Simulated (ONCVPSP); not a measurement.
# Br (Z = 35): what ONCVPSP 4.0.1 does with a changed input

Command:

```bash
oncvpsp.x < Br.dat > Br.out
```

Input:

```
# ATOM AND REFERENCE CONFIGURATION
# atsym  z   nc   nv     iexc    psfile
  Br 35.00    5    3  -116133      upf
#
#   n    l    f
    1    0    2.00
    2    0    2.00
    2    1    6.00
    3    0    2.00
    3    1    6.00
    3    2   10.00
    4    0    2.00
    4    1    2.00
#
# PSEUDOPOTENTIAL AND OPTIMIZATION
# lmax
    2
#
#   l,   rc,      ep,       ncon, nbas, qcut
    0    0.10    0.00    5    8    4.10
    1    1.20    0.00    4    7    6.90
    2    0.85    0.00    5   10   20.90
#
# LOCAL POTENTIAL
# lloc, lpopt,  rc(5),   dvloc0
    4    3    0.55    1.00
#
# VANDERBILT-KLEINMAN-BYLANDER PROJECTORs
# l, nproj, debl
    0    2    2.50
    1    2    3.70
    2    1    3.60
#
# MODEL CORE CHARGE
# icmod, fcfact, rcfact
    0    0.00    0.00
#
# LOG DERIVATIVE ANALYSIS
# epsh1, epsh2, depsh
   -5.00    5.00    0.04
#
# OUTPUT GRID
# rlmax, drl
    6.00    0.01
#
# TEST CONFIGURATIONS
# ncnf
    4
# nvcnf
#   n    l    f
    3
    3    2   10.00
    4    0    2.00
    4    1    5.00
#
    3
    3    2   10.00
    4    0    2.00
    4    1    4.00
#
    3
    3    2   10.00
    4    0    2.00
    4    1    3.00
#
    3
    3    2   10.00
    4    0    2.00
    4    1    1.00
#
```

This is an input that runs to its end, with one change: rc of l = 0 set to 0.10 bohr. The unchanged file is no sound one. Note: ghosts flagged at negative energy: s at -237.6 eV, p at -257.8 eV, p at -61.9 eV; GHOST(+) flags only above 600 eV. A true bound ghost makes a file unfit for plane-wave use.

Q: How does the run end?

A: The program refuses the input: "test_data: rc < rc(lloc) for l = 0. Not allowed.".

```
ONCVPSP  (Optimized Norm-Conservinng Vanderbilt PSeudopotential)
scalar-relativistic version 4.0.1

test_data: rc < rc(lloc) for l = 0.  Not allowed.
ERROR: test_data found   1 ERROR; stopping
```
